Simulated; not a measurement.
The numbers below are computed, except where a source is named.
Problem. These are the eigenvalues of the occupied orbitals of an atom or ion with whole-number occupations (hartree). Level of theory: Dirac Kohn-Sham, relativistic LDA (MacDonald-Vosko exchange, VWN5 correlation), spin-unpolarised, spherical densities, finite nucleus; Fermi nuclear charge, rms radius of each element as measured or else 0.836 A^(1/3) + 0.57 fm (a radial shooting solver on a logarithmic mesh with Libxc functionals).

| orbital | eigenvalue |
|---|---|
| 1s1/2 | -3907.044 |
| 2s1/2 | -943.6041 |
| 2p1/2 | -927.2814 |
| 2p3/2 | -821.7750 |

Which element is it, and in what charge state? The configuration may be excited. Open shells, if any, fill j = l - 1/2 first.

Solution. Z = 86, radon, charge +78: Rn78+ in [He] 2s2 2p4. The list shows which subshells hold electrons but not how many an open one holds; the 1s level, -3907 hartree, gives Z - s = 88.4 by -(Z - s)^2/2, which with screening and relativity narrows Z to a few neighbours, and the depths of the outer levels then fix element, charge and occupations together.

The run behind this took 0.04 s on one thread (processor not recorded).
